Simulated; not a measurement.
Consider the redistribution: `O[SiH2][SiH2]O` + `[BH2][Al]([CH3])[CH2]C` → `B[SiH2][SiH2]O` + `C[CH2][Al]([CH3])[OH]`.

Calculated with an electronic-structure code (gas phase, PBE0-D4/def2-TZVP geometries, no zero-point term in ΔE). CCSD(T)/CBS is the MP2 limit (def2-TZVPP, def2-QZVPP) plus CCSD(T) − MP2 in def2-TZVPP, frozen cores. DFT in def2-TZVPP. B3LYP here is the variant with VWN-RPA as its local correlation; programs differ in this. One conformer a species, not always the lowest.

```csv
level,ΔE (kJ/mol),difference from CCSD(T)/CBS
r2SCAN-D4,-95.3,-8.7
PBE0-D4,-89.0,-2.4
B2PLYP,-89.1,-2.5
PBE,-93.9,-7.3
PBE0,-88.9,-2.3
B3LYP,-88.7,-2.1
HF/def2-TZVPP,-74.0,12.6
MP2/def2-TZVPP,-90.3,-3.7
CCSD(T)/def2-TZVPP,-87.8,-1.2
HF/def2-QZVPP,-74.0,12.6
CCSD(T)/CBS,-86.6,0
```

Largest T1 diagnostic among the species: 0.014.

From PBE to PBE0 (25 % exact exchange), in def2-TZVPP and without D4, ΔE moves by +4.9 kJ/mol. In def2-TZVPP, CCSD(T) changes the Hartree–Fock value by −13.8 kJ/mol (the triples alone add −2.3 kJ/mol) and MP2 changes it by −16.2 kJ/mol.

CCSD(T)/CBS has its own doubt, a few kJ/mol and more with outer-core shells, so smaller differences from it don't rank the levels.

Wall-clock times of runs on species here (10 to 15 atoms): PBE0-D4/def2-TZVPP single point (4 runs), 2.9 to 6 s each; CCSD(T)/def2-TZVPP single point (4 runs), 99 s to 16 min each. They ran on 2 to 4 threads of Arm Neoverse V1 (where recorded). Some hosts were shared with other jobs. The program was a development build.
